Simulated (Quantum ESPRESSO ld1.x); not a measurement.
The numbers below are computed, except where a source is named.
Species: Md12+. Configuration: [Hg] 5f7 6p2. Code: ld1.x of Quantum ESPRESSO 7.5. Model: Dirac Kohn-Sham, relativistic LDA (MacDonald-Vosko exchange, VWN5 correlation), spin-unpolarised, spherical densities, point nucleus; open shells fill j = l - 1/2 first.

Normalised radial functions P(r) = r R(r) (large component), r in bohr:

r            5p3/2    5d3/2    6p3/2
0.0005739   0.0016   0.0000   0.0008
0.0007654   0.0028   0.0001   0.0014
0.001029    0.0048   0.0001   0.0024
0.001373    0.0080   0.0003   0.0041
0.001831    0.0134   0.0005   0.0068
0.002442    0.0221   0.0009   0.0112
0.003256    0.0362   0.0018   0.0183
0.004378    0.0592   0.0034   0.0299
0.005839    0.0936   0.0066   0.0473
0.007788    0.1441   0.0128   0.0728
0.01039     0.2137   0.0248   0.1080
0.01397     0.3034   0.0480   0.1533
0.01863     0.3951   0.0892   0.1995
0.02484     0.4583   0.1589   0.2311
0.03314     0.4365   0.2661   0.2195
0.0442      0.2651   0.4069   0.1319
0.05942    -0.0862   0.5458  -0.0464
0.07925    -0.4777   0.5792  -0.2430
0.1057     -0.6273   0.3831  -0.3129
0.141      -0.2584  -0.0904  -0.1167
0.1895      0.5087  -0.6494   0.2716
0.2528      0.8953  -0.7923   0.4322
0.3372      0.2999  -0.2187   0.0663
0.4497     -0.8737   0.7646  -0.5097
0.5998     -1.5061   1.3836  -0.5424
0.8064     -1.1531   1.2146   0.2045
1.076      -0.4918   0.6405   0.9575
1.435      -0.1136   0.2004   1.0154
1.913      -0.0124   0.0331   0.5337
2.572      -0.0005   0.0022   0.1302
3.431      0.0000   0.0001   0.0136
4.576      0.0000   0.0000   0.0005

5p3/2: eigenvalue -478.05 eV, 3 radial nodes at r = 0.0558, 0.157, 0.364 bohr, <r> = 0.648 bohr, 90 % of the charge inside 0.918 bohr. 5d3/2: eigenvalue -359.89 eV, 2 radial nodes at r = 0.135, 0.361 bohr, <r> = 0.698 bohr, 90 % of the charge inside 1.01 bohr. 6p3/2 (empty): eigenvalue -195.54 eV, 4 radial nodes at r = 0.0556, 0.155, 0.348, 0.755 bohr, <r> = 1.31 bohr, 90 % of the charge inside 1.82 bohr.

Timing: the run behind this took 0.97 s (wall time) on one thread of Intel Xeon at 2.6 GHz. The host was shared with other jobs.
